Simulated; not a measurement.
Question: Neutral oganesson, [Rn] 5f14 6d10 7s2 7p6. Calculated with a radial shooting solver on a logarithmic mesh with Libxc functionals: non-relativistic Kohn-Sham, exchange-only PBE, spin-polarised, spherical densities, point nucleus. Every spin shell is full or empty, so the densities are truly spherical. Functionals are evaluated on that one density, not self-consistently. Rank these exchange functionals by their error against the exact value of the orbitals, and give that value: LDA, PBE, PBEsol, revPBE, RPBE, PW91, PW86, B86b, G96, EV93, revTPSS, SCAN, Tao-Mo, TASK, MVS.

Answer: Exact: -645.688 hartree. From best to worst, with 100 (|E| - |E exact|)/|E exact| (equal figures are ties): PW91 0.00, MVS -0.02, B86b -0.07, SCAN -0.09, RPBE -0.27, revPBE -0.30, PBE -0.36, G96 +0.45, PW86 -0.54, EV93 -0.63, Tao-Mo -0.85, revTPSS -0.90, PBEsol -1.57, TASK -1.61, LDA -3.22.

Cost: the calculation behind this needed 0.34 s on one thread (processor not recorded).
